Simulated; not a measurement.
```yaml
crystal:
  periodic: [false, false, false]
  atoms:
    - {symbol: C, position_ang: [-0.938556, 1.802831, -0.423230]}
    - {symbol: N, position_ang: [-1.329038, 0.656014, 0.474845]}
    - {symbol: Si, position_ang: [-0.279618, -0.825069, 0.388203]}
    - {symbol: O, position_ang: [0.054581, -1.142586, 1.882653]}
    - {symbol: Ga, position_ang: [1.774102, -0.829649, -0.883189]}
    - {symbol: H, position_ang: [-1.703406, 2.582749, -0.117547]}
    - {symbol: H, position_ang: [-0.429720, 1.712797, -1.206007]}
    - {symbol: H, position_ang: [-1.485891, -1.645835, 0.041012]}
    - {symbol: H, position_ang: [-0.478787, -0.953887, 2.788160]}
    - {symbol: H, position_ang: [2.125497, 0.433202, -1.693628]}
    - {symbol: H, position_ang: [2.508653, -2.049693, -0.907036]}
basis:
  gaussian: {orbitals: STO-3G}
hamiltonian: {xc: {name: HF}}
correlation: {method: bccd_t, diis_vectors: 1}
scf: {lower_state_search: full}
```

```sh
$ dft run in.yaml --threads 2 --pin off --events-out ev --progress --plain --max-ram 32768MiB --backend cpu
```

Shortened log:

```
Functional definition: HF
569 factors; integrals over basis functions are off by at most 5.5e-5 eV
mean field evaluation 1: about -64072.0117 eV, gradient 3.8e1 eV
mean field evaluation 2: about -64072.1202 eV, gradient 3.8e1 eV
mean field evaluation 4: about -64077.2764 eV, gradient 3.7e0 eV
mean field evaluation 8: about -64077.3822 eV, gradient 1.5e-1 eV
mean field evaluation 16: about -64077.3868 eV, gradient 1.6e-1 eV
mean field evaluation 32: about -64077.3800 eV, gradient 1.3e-1 eV
mean field evaluation 64: about -64077.3870 eV, gradient 3.8e-5 eV
mean field -64077.38701943 eV, -2354.8005397513 hartree, gradient 2.6e-6 eV, S^2 0.000000; 7 other end points of the search recorded, 0 dependent functions left out; unrestricted orbitals would lower it
unrestricted determinant -64081.98751657 eV, -2354.9696049027 hartree, S^2 1.8126
17 core orbitals not correlated: weight in the atoms' cores, before any rotation towards them, 0.999 or more for the frozen orbitals, at most 0.000 for the correlated occupied ones
reference -64077.38701943 eV, -2354.8005397513 hartree; 19, 19 occupied and 12, 12 virtual orbitals, 569 factors
second order -7.48375372 eV of doubles, -0.00000000 eV of singles
cycle   1  -8.19768739 eV  change   -7.1e-1 eV  update   1.4e-1
cycle   2  -8.83270523 eV  change   -6.4e-1 eV  update   6.6e-2
cycle   3  -8.88088190 eV  change   -4.8e-2 eV  update   5.7e-2
cycle   4  -9.05942628 eV  change   -1.8e-1 eV  update   4.5e-2
cycle   5  -9.04976111 eV  change    9.7e-3 eV  update   4.6e-2
cycle   6  -9.14803372 eV  change   -9.8e-2 eV  update   4.5e-2
cycle   7  -8.99206900 eV  change    1.6e-1 eV  update   4.7e-2
cycle   8  -8.88282547 eV  change    1.1e-1 eV  update   4.1e-2
cycle   9  -8.98449371 eV  change   -1.0e-1 eV  update   4.1e-2
cycle  10  -9.01860833 eV  change   -3.4e-2 eV  update   3.3e-2
cycle  11  -9.05062362 eV  change   -3.2e-2 eV  update   3.3e-2
cycle  12  -8.92863106 eV  change    1.2e-1 eV  update   3.5e-2
cycle  13  -8.95607946 eV  change   -2.7e-2 eV  update   2.6e-2
cycle  14  -8.97490715 eV  change   -1.9e-2 eV  update   2.0e-2
cycle  15  -8.98533685 eV  change   -1.0e-2 eV  update   2.1e-2
cycle  16  -9.00496524 eV  change   -2.0e-2 eV  update   1.9e-2
[...]
cycle 130  -11.37616644 eV  change   -3.9e-4 eV  update    1.1e0
cycle 131  -11.37719370 eV  change   -1.0e-3 eV  update    1.2e0
cycle 132  -11.37868638 eV  change   -1.5e-3 eV  update    1.3e0
cycle 133  -11.37884401 eV  change   -1.6e-4 eV  update    1.6e0
cycle 134  -11.37982610 eV  change   -9.8e-4 eV  update    1.6e0
cycle 135  -11.38141557 eV  change   -1.6e-3 eV  update    1.9e0
cycle 136  -11.38158549 eV  change   -1.7e-4 eV  update    2.1e0
cycle 137  -11.38229530 eV  change   -7.1e-4 eV  update    2.3e0
cycle 138  -11.38444073 eV  change   -2.1e-3 eV  update    2.5e0
cycle 139  -11.38425317 eV  change    1.9e-4 eV  update    3.2e0
cycle 140  -11.38463163 eV  change   -3.8e-4 eV  update    3.1e0
cycle 141  -11.38731551 eV  change   -2.7e-3 eV  update    3.8e0
cycle 142  -11.38670206 eV  change    6.1e-4 eV  update    4.2e0
cycle 143  -11.38656542 eV  change    1.4e-4 eV  update    4.6e0
cycle 144  -11.39104770 eV  change   -4.5e-3 eV  update    5.1e0
cycle 145  -11.37487984 eV  change    1.6e-2 eV  update    6.4e0
cycle 146  -11.34903085 eV  change    2.6e-2 eV  update    6.1e0
cycle 147  -11.41776689 eV  change   -6.9e-2 eV  update    7.8e0
cycle 148  -9.39789883 eV  change     2.0e0 eV  update    8.3e0
cycle 149  -0.43827559 eV  change     9.0e0 eV  update    9.1e0
cycle 150  -27.63239843 eV  change    -2.7e1 eV  update    9.3e0
cycle 151  224.05035108 eV  change     2.5e2 eV  update    1.3e1
cycle 152  840.22213114 eV  change     6.2e2 eV  update    1.9e1
cycle 153  -654.13576253 eV  change    -1.5e3 eV  update    2.5e2
cycle 154  10393521.85478224 eV  change     1.0e7 eV  update    3.0e2
cycle 155  41107536.56751873 eV  change     3.1e7 eV  update    6.0e7
cycle 156  12078295456118344492515328.00000000 eV  change    1.2e25 eV  update    2.9e8
cycle 157  1314.19128036 eV  change   -1.2e25 eV  update   2.3e31
cycle 158  -400374076.74872184 eV  change    -4.0e8 eV  update   1.1e-1
cycle 159  46317819689.24935150 eV  change    4.7e10 eV  update    4.7e2
cycle 160  32761770594004272.00000000 eV  change    3.3e16 eV  update    2.2e5
cycle 161  7062737129105429504.00000000 eV  change    7.0e18 eV  update   8.8e16
cycle 162  26074166617080977509486848241349768015344358898795200643072.00000000 eV  change    2.6e58 eV  update   2.3e19
Error: the amplitudes diverged in cycle 163
```

Run time 30 s (2 threads of an AMD EPYC 7R13 on a shared host); peak host memory 0.57 GiB.
